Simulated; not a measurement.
Excited configurations of neutral polonium: one electron is placed in a higher orbital outside [Hg] 6p3. The ground configuration is [Hg] 6p4. Calculated with a radial shooting solver on a logarithmic mesh with Libxc functionals: scalar-relativistic Kohn-Sham, PBE, spin-unpolarised, spherical densities, point nucleus. Excitation = E - E(ground); binding = E(ion) - E, where the ion is the core of charge +1; n* = 1/sqrt(2 binding) in atomic units, and the quantum defect is n - n*.

[
 {"outer orbital": "5f", "excitation (eV)": "8.292", "binding (eV)": "0.918", "n*": "3.850", "quantum defect": "1.150"},
 {"outer orbital": "6d", "excitation (eV)": "7.278", "binding (eV)": "1.932", "n*": "2.654", "quantum defect": "3.346"},
 {"outer orbital": "6f", "excitation (eV)": "8.570", "binding (eV)": "0.640", "n*": "4.611", "quantum defect": "1.389"},
 {"outer orbital": "7s", "excitation (eV)": "5.655", "binding (eV)": "3.555", "n*": "1.956", "quantum defect": "5.044"},
 {"outer orbital": "7p", "excitation (eV)": "6.973", "binding (eV)": "2.236", "n*": "2.467", "quantum defect": "4.533"},
 {"outer orbital": "7d", "excitation (eV)": "8.020", "binding (eV)": "1.190", "n*": "3.382", "quantum defect": "3.618"},
 {"outer orbital": "7f", "excitation (eV)": "8.744", "binding (eV)": "0.465", "n*": "5.408", "quantum defect": "1.592"}
]

The Delta-SCF ionisation energy is 9.210 eV (NIST Atomic Spectra Database: 8.418 eV, measured). Self-interaction in the functional shifts the binding energies and quantum defects, so they are the method's values and not measured ones. Spin polarisation and multiplet splitting are left out, so open shells lie too high by an amount that depends on their filling. Spin-orbit splitting is averaged out at the scalar-relativistic level.

Beside tabulated values, note that spin-unpolarised runs miss the spin-polarisation part of the exchange energy of open shells, and scalar-relativistic runs lack spin-orbit coupling.

Time and hardware: 9 timed runs behind this took 0.18 to 0.33 s of wall time each (median 0.2 s), on one thread (processor not recorded).
